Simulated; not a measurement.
Results of a calculation; reference values are marked as such.
Kinetic energies: the exact non-interacting value of the Kohn-Sham orbitals and orbital-free approximations, in hartree. Species: Bi [Hg] 6p3; Og [Rn] 5f14 6d10 7s2 7p6; Te4+ [Kr] 4d10 5s2; Be [He] 2s2; Tb4+ [Xe] 4f7. Level of theory: non-relativistic Kohn-Sham, exchange-only LDA, spin-polarised, spherical densities, point nucleus (a radial shooting solver on a logarithmic mesh with Libxc functionals). Every spin shell is full or empty, so the densities are truly spherical. Functionals are evaluated on that one density, not self-consistently.

functional           Bi       Og     Te4+       Be     Tb4+
exact           20081.8  46303.5  6600.46  14.2233  11213.6
Thomas-Fermi      19167    44415   6254.6   12.766    10656
TF + vW           26184    58788   8962.6   26.073    14927
TF + vW/9         19947    46012   6555.5   14.245    11131
TF + vW/5         20570    47289   6796.2   15.428    11510
LC94              20087    46316   6604.5   14.240    11212
APBEK             20092    46320   6607.9   14.241    11216
revAPBEK          20119    46371   6619.4   14.358    11234
Perdew 92         19948    46015   6556.1   14.248    11132
Thakkar           19924    45890   6561.4   14.274    11130
LKT               23231    52666   7847.6   21.948    13149
PG1               22536    51243   7579.6   20.891    12726
DePristo-Kress    20043    46203   6593.4   14.030    11190
Ernzerhof         19988    46090   6573.5   14.543    11157

Run times: 5 timed runs behind this took 0.12 to 0.53 s of wall time each (median 0.34 s), on one thread (processor not recorded).
